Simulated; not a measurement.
La6+, 51 electrons, occupied as [Ar] 3d10 4s2 4p5 4d10 5s2 5p4 (not the ground configuration). Calculated with a radial shooting solver on a logarithmic mesh with Libxc functionals: scalar-relativistic Kohn-Sham, r2SCAN, spin-polarised, spherical densities, finite nucleus; open shells are filled with parallel spins first (spin-orbit coupling, left out, can overturn this in heavy ions); meta-GGA in the generalised Kohn-Sham scheme; Fermi nuclear charge, rms radius 4.855 fm.

X-ray form factor f0, the Fourier transform of the density (f0(0) = 51):

| sin(theta)/lambda (1/angstrom) | f0 (electrons) |
|---|---|
| 0.05 | 50.497 |
| 0.1 | 49.070 |
| 0.15 | 46.931 |
| 0.2 | 44.363 |
| 0.25 | 41.639 |
| 0.3 | 38.969 |
| 0.4 | 34.215 |
| 0.5 | 30.333 |
| 0.6 | 27.108 |
| 0.8 | 22.061 |
| 1 | 18.597 |
| 1.25 | 15.712 |
| 1.5 | 13.436 |
| 2 | 9.508 |

Cost: the calculation behind this needed 0.14 s (wall time) on one thread (processor not recorded).
